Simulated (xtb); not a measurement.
xtb input (GFN2-xTB):

```bash
xtb mol.xyz --gfn 2 --sp --chrg 1 --uhf 1
```
mol.xyz:
```
2

Li    -0.00000000    -0.00000000    -2.02545249
Cl     0.00000000     0.00000000     0.35743279
```

End of the output:

```
         :::::::::::::::::::::::::::::::::::::::::::::::::::::
         ::                     SUMMARY                     ::
         :::::::::::::::::::::::::::::::::::::::::::::::::::::
         :: total energy              -4.345491919796 Eh    ::
         :: gradient norm              0.003687752265 Eh/a0 ::
         :: HOMO-LUMO gap              5.026797694390 eV    ::
         ::.................................................::
         :: SCC energy                -4.346760239325 Eh    ::
         :: -> isotropic ES            0.146823383291 Eh    ::
         :: -> anisotropic ES         -0.003477605638 Eh    ::
         :: -> anisotropic XC         -0.000682781856 Eh    ::
         :: -> dispersion             -0.000271403516 Eh    ::
         :: repulsion energy           0.001268319528 Eh    ::
         :: add. restraining           0.000000000000 Eh    ::
         :: total charge               1.000000000019 e     ::
         :::::::::::::::::::::::::::::::::::::::::::::::::::::

           -------------------------------------------------
          |                Property Printout                |
           -------------------------------------------------

    * Orbital Energies and Occupations

         #    Occupation            Energy/Eh            Energy/eV
      -------------------------------------------------------------
         1        2.0000           -1.2639355             -34.3934
         2        1.9797           -0.6805909             -18.5198
         3        1.5102           -0.6769482             -18.4207
         4        1.5102           -0.6769482             -18.4207 (HOMO)
         5                         -0.4922168             -13.3939 (LUMO)
         6                         -0.3110112              -8.4630
         7                         -0.3110112              -8.4630
         8                         -0.2216277              -6.0308
         9                         -0.2216277              -6.0308
        10                         -0.2215665              -6.0291
        11                         -0.2210242              -6.0144
        12                         -0.2210242              -6.0144
        13                         -0.0801650              -2.1814
      -------------------------------------------------------------
                  HL-Gap            0.1847314 Eh            5.0268 eV
             Fermi-level           -0.6307460 Eh          -17.1635 eV

     #   Z          covCN         q      C6AA      α(0)
     1   3 Li       0.677     0.823    47.383    23.364
     2  17 Cl       0.677     0.177    93.610    14.797

 Mol. C6AA /au·bohr⁶  :        234.114579
 Mol. C8AA /au·bohr⁸  :      12717.673872
Note: The following floating-point exceptions are signalling: IEEE_UNDERFLOW_FLAG IEEE_DENORMAL
normal termination of xtb
 Mol. α(0) /au        :         38.160716

Wiberg/Mayer (AO) data.
largest (>0.10) Wiberg bond orders for each atom

 ---------------------------------------------------------------------------
     #   Z sym  total        # sym  WBO       # sym  WBO       # sym  WBO
 ---------------------------------------------------------------------------
     1   3 Li   0.321 --     2 Cl   0.321
     2  17 Cl   0.321 --     1 Li   0.321
 ---------------------------------------------------------------------------

Topologies differ in total number of bonds
Writing topology from bond orders to xtbtopo.mol

molecular dipole:
                 x           y           z       tot (Debye)
 q only:        0.000       0.000      -3.033
   full:        0.000      -0.000      -3.177       8.075
molecular quadrupole (traceless):
                xx          xy          yy          xz          yz          zz
 q only:       -6.072       0.000      -6.072       0.000       0.000      12.145
  q+dip:       -7.433       0.000      -7.433      -0.000      -0.000      14.866
   full:       -6.901       0.000      -6.901       0.000      -0.000      13.801

           -------------------------------------------------
          | TOTAL ENERGY               -4.345491919796 Eh   |
          | GRADIENT NORM               0.003687752265 Eh/α |
          | HOMO-LUMO GAP               5.026797694390 eV   |
           -------------------------------------------------

------------------------------------------------------------------------
------------------------------------------------------------------------
 total:
 SCF:
```
